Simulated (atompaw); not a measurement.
# An all-electron radial function and its pseudo partner (radium (Ra))

Columns: radius, all-electron u(r) and pseudo u(r) of the 6p shell (level -16.70 eV) of radium in the configuration [Xe] 4f14 5d10 6s2 6p6 6d0 7s2 7p0; LDA (PW92), scalar-relativistic, PAW (atompaw) scheme, atompaw 4.2.0.5.

```tsv
r (bohr)	all-electron	pseudo
0.115	-0.1958	0.0098
0.231	0.1986	0.0390
0.346	0.2044	0.0857
0.462	-0.1272	0.1483
0.577	-0.3707	0.2225
0.692	-0.4143	0.3053
0.808	-0.2997	0.3934
0.923	-0.1041	0.4811
1.038	0.1135	0.5653
1.154	0.3183	0.6429
1.269	0.4885	0.7096
1.385	0.6209	0.7640
1.500	0.7140	0.8036
1.615	0.7730	0.8282
1.731	0.8036	0.8379
1.846	0.8109	0.8333
1.962	0.8003	0.8159
2.077	0.7766	0.7880
2.192	0.7435	0.7519
2.308	0.7037	0.7095
2.423	0.6605	0.6640
2.538	0.6154	0.6170
2.654	0.5694	0.5699
2.769	0.5246	0.5246
2.885	0.4807	0.4807
3.000	0.4392	0.4392
```

(1) How many radial nodes do the two functions have?

(2) Is the pseudo-wave norm-conserving?

## Answers

(1) The all-electron 6p function has n − l − 1 = 4 (the table is too coarse to show those close to the nucleus); the pseudo-wave has 0, since the states of the same l below it are removed with the core.

(2) No, it belongs to a PAW set: the norm inside the radius is not constrained, and the difference is carried by the augmentation charge.

The atompaw run behind this took 35 s of wall time on one thread (processor not recorded).
